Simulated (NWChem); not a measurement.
```csv
,SMILES,formula,geometry optimised at
A,[Ge]([O]C)[F],"CH3FGeO, singlet",PBE0/def2-SVP
B,[I][Au]<-[NH3],AuNH3I,PBE0/def2-SVP
C,[NH3]->[Au][F],AuNH3F,PBE0/def2-SVP
D,[CH3][Sc]([OH])[OH],CH5O2Sc,PBE0/def2-SVP
```

### Question
Rank by lowest singlet excitation energy, lowest first, as NWChem gives it at CAM-B3LYP/def2-SVPD, TDA; def2 core potentials past Kr. Flexible species stand in one conformer each, which need not be the lowest.

### Answer
D (3.50 eV), B (4.46 eV), A (5.32 eV), C (5.58 eV)
